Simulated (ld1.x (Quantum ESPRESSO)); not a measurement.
**An odd input for ld1.x (Quantum ESPRESSO) 7.5 (U (Z = 92))**

Command:

```bash
ld1.x < U.in > U.out
```

Input:

```
&input
   title='U', zed=92., rel=0, dft='PBESOL', iswitch=3,
   config='[Rn] 5f2.5 6d1.5 7s2 7p0',
   nld=4, rlderiv=4.30, eminld=-5.0, emaxld=5.0, deld=0.02
 /
 &inputp
   pseudotype=3, tm=.true., lloc=-2, rcloc=2.95,
   nlcc=.true., new_core_ps=.true.,
   which_augfun='PSQ', rmatch_augfun=1.60,
   file_pseudopw='U.UPF', file_wfcaegen='ae.wfc', file_wfcncgen='nc.wfc', file_beta='beta', file_chi='chi', file_wfcusgen='us.wfc'
 /
9
6S  1  0   2.00   0.00  2.10  2.40  0.0
7S  2  0   2.00   0.00  2.10  2.40  0.0
6P  2  1   6.00   0.00  2.40  2.60  0.0
7P  3  1   0.00   0.00  2.40  2.60  0.0
6D  3  2   1.50   0.00  3.55  3.95  0.0
6D  3  2   0.00   0.10  3.55  3.95  0.0
5F  4  3   2.50   0.00  1.55  1.70  0.0
5F  4  3   0.00  -0.25  1.55  1.70  0.0
 &test
   configts(1)='5f2.5 6s2 6p6 6d1.5 7s2 7p0'
 /
```

Output:

```
Program LD1 v.7.5

 %%%%%%%%%%%%%%%%%%%%%%%%%%%%%%%%%%%%%%%%%%%%%%%%%%%%%%%%%%%%%%%%%%%%%%%%%%%%%%
     Error in routine read_psconfig (5010):
     reading pseudo wavefunctions configuration
 %%%%%%%%%%%%%%%%%%%%%%%%%%%%%%%%%%%%%%%%%%%%%%%%%%%%%%%%%%%%%%%%%%%%%%%%%%%%%%

     stopping ...
```

Q: This input was made by a single change from one that runs to its end. What was changed?

A: The change: count of waves off by +1. The program refuses the input: "read_psconfig: reading pseudo wavefunctions configuration".
